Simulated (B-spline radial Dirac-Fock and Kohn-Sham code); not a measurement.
How the binding energies of At³⁺ add up

System: astatine as At³⁺, [Xe] 4f14 5d10 6s2 6p2, inside a Watson sphere of charge -3 and radius 3 Å (a model of the Madelung potential; inside it an electron's potential energy is raised by 14.4 eV); nuclear rms radius 5.5391 fm (A = 210).

The computed values come from a radial finite-basis atomic code: ΔSCF Dirac-Fock with Breit, self-energy and vacuum polarisation, finite nucleus, configuration average. No correlation. Energies are counted from the vacuum level.

All terms are in eV, carry their sign (relaxation lowers the binding energy) and add up to the binding energy; ⟨r⟩ is the mean radius of the orbital in the initial state.

```
subshell  −ε (Koopmans)  relaxation    Breit      QED  binding energy  ⟨r⟩ (bohr)
       K        96400.7      -96.91  -365.05  -193.64         95745.1       0.015
      L1        17645.1      -57.71   -43.40   -30.47         17513.5       0.064
      L2        16938.8      -62.99   -71.83    -1.32         16802.7       0.052
      L3        14335.1      -58.27   -40.56    -3.61         14232.7       0.061
      M1         4392.6      -31.95    -8.22    -7.15          4345.3       0.165
      M2         4074.5      -33.34   -14.03    -0.50          4026.7       0.156
      M3         3480.6      -30.74    -7.31    -0.93          3441.6       0.173
      M4         2968.6      -34.12    -6.12     0.53          2928.9       0.150
      M5         2844.8      -33.23    -3.95     0.21          2807.8       0.155
      N1         1088.2      -13.49    -1.73    -1.82          1071.1       0.363
      N2          947.6      -13.54    -3.07    -0.08           930.9       0.363
      N3          797.4      -12.12    -1.34    -0.19           783.7       0.397
      N4          569.6      -12.16    -0.87     0.16           556.7       0.399
      N5          541.3      -11.72    -0.38     0.08           529.3       0.410
      N6          242.9      -12.01     0.15     0.13           231.2       0.414
      N7          236.2      -11.78     0.36     0.10           224.9       0.419
      O1          228.6       -3.91    -0.30    -0.38           224.0       0.796
      O2          176.2       -3.67    -0.52     0.01           172.0       0.843
      O3          145.5       -3.07    -0.17    -0.02           142.3       0.923
      O4          67.74       -2.38    -0.04     0.04           65.36       1.089
      O5          63.58       -2.21     0.03     0.03           61.43       1.124
      P1          37.49       -0.47    -0.04    -0.07           36.91       1.882
    P2,3          22.57       -0.27    -0.04     0.00           22.27       2.337
```

For the deepest level, K (1s), the Breit terms make up -0.381 % of the binding energy, QED -0.202 % and orbital relaxation -0.101 %.

Spin-orbit splittings: 2p 2570.0 eV, 3p 585.1 eV, 3d 121.1 eV, 4p 147.2 eV, 4d 27.44 eV, 4f 6.26 eV, 5p 29.69 eV, 5d 3.94 eV.
